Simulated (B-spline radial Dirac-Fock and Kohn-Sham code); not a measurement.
## Form factor and incoherent scattering function of Ac⁴⁺

System: Ac⁴⁺, configuration [Xe] 4f14 5d10 6s2 6p5.

These are calculated numbers from a radial atomic solver; the model is Dirac-Fock orbitals of the configuration average with a finite nucleus. f₀ is the Fourier transform of the spherical electron density, S the Waller-Hartree incoherent function, and s = sin θ/λ. The electron scattering factor follows from the Mott-Bethe formula f_e = 0.023934 Å⁻¹·(Z − f₀)/s².

```
s (Å⁻¹)      f₀       S  f_e (Å)
      0  85.000   0.000        –
   0.04  84.455   0.545   67.988
   0.05  84.154   0.840   46.395
   0.06  83.791   1.188   34.629
   0.08  82.894   2.024   22.836
    0.1  81.791   3.001   17.255
   0.13  79.824   4.630   12.995
   0.17  76.804   6.921   10.101
   0.21  73.566   9.202    8.376
   0.27  68.732  12.475    6.654
   0.35  62.835  16.408    5.112
   0.45  56.496  20.613    3.842
   0.58  49.532  25.528    2.808
   0.74  42.481  31.105    2.033
   0.94  35.639  37.096    1.445
   1.21  28.683  43.274    0.986
   1.55  22.192  49.141    0.666
   1.99  16.960  55.412    0.435
   2.54  13.678  61.759    0.279
   3.26  10.822  67.514    0.176
   4.18   7.730  72.015    0.111
   5.35   5.517  75.654    0.070
   6.86   4.357  78.623    0.043
```

f₀ starts at the number of electrons, 85, and has fallen to half at s ≈ 0.74 Å⁻¹. The sum of ⟨r²⟩ over the electrons is 46.77 bohr². For an ion f_e diverges as s goes to zero, because of the net charge.
